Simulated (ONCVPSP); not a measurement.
# Ag: ONCV pseudisation with PBE, fully relativistic reference atom.

silver, optimised norm-conserving Vanderbilt (ONCV), made with ONCVPSP 4.0.1 (PBE, fully relativistic). Core [Ar] 3d10, reference 4s2 4p6 4d9 (charge +2). Waves: 4s: rc 1.35 bohr, ncon 4, nbas 8, qcut 9.2 1/bohr, 1 projector; 4p: rc 1.70 bohr, ncon 3, nbas 6, qcut 10.1 1/bohr, 3 projectors, debl 2.7 Ha; 4d: rc 1.40 bohr, ncon 4, nbas 9, qcut 12.8 1/bohr, local. Local part: the d channel. Core correction: Teter function, fcfact 2.25, rcfact 1.5.

Open shells are filled in proportion to 2j + 1.

(1) Does this generation succeed?

Answers

(1) No. ONCVPSP 4.0.1 stopped with "test_data: rc < rc(lloc) for l = 0. Not allowed.": the input breaks a rule of the program: no channel may have a smaller radius than the local channel.

The ONCVPSP run behind this lasted 0.01 s of wall time on one thread (processor not recorded).
